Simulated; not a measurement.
Born–Oppenheimer molecular dynamics of ClF2H3Si (7 atoms, charge 0, multiplicity 1). It starts at the highest image of a converged band. Of that band: Neighbouring images differ by up to 1.6 eV, so the band resolves the path poorly. A vibrational analysis at the climbing image gives one clearly imaginary mode, 868i cm⁻¹: a first-order saddle point.

Theory: RKS PBE-D4/def2-SVP.

| Property | Result |
| --- | --- |
| ensemble | NVE (velocity Verlet) |
| time step | 0.5 fs |
| steps asked | 200 |
| starting velocities drawn for | 100 K |
| seed | 11007 |

First frame:

```xyz
7
Properties=species:S:1:pos:R:3
Si 0.094 0.262 -0.048
H -0.184 -0.081 1.596
H 1.370 0.011 -0.764
Cl -1.232 1.635 -0.819
F -0.692 -1.164 -0.290
F 0.986 1.577 1.038
H 0.375 0.743 1.661
```

(1) How far do the bonds stretch over the last three quarters of this one trajectory? (Pairs bonded in most of those frames.)

Answers

(1) 
```json
{"bond": "Si1–H2", "mean (Å)": "1.497", "spread (Å)": "0.016", "shortest": "1.47", "longest": "1.53"}
{"bond": "Si1–H3", "mean (Å)": "1.491", "spread (Å)": "0.004", "shortest": "1.48", "longest": "1.50"}
{"bond": "Si1–Cl4", "mean (Å)": "2.080", "spread (Å)": "0.025", "shortest": "2.05", "longest": "2.12"}
{"bond": "Si1–F5", "mean (Å)": "1.640", "spread (Å)": "0.011", "shortest": "1.62", "longest": "1.66"}
{"bond": "F6–H7", "mean (Å)": "0.938", "spread (Å)": "0.016", "shortest": "0.91", "longest": "0.97"}
```

Mean temperature of the second half: 1277 K. The conserved energy stayed within 0.046 meV per atom of its start (net change -0.04 meV per atom), so the integration is sound. The kinetic energy rose, since the run started high on the potential surface and went downhill. It ends in pieces (ClFH2Si + FH), so much of that is their flight and rotation, not heat. A run of 0.1 ps of so small a system gives no equilibrium averages. The orbitals stay closed-shell, which can raise the energy where a bond breaks towards radicals; this wasn't checked here.

Run time: 7.1 min on 1 thread of Arm Neoverse V1 (shared host), peak memory 0.16 GiB.
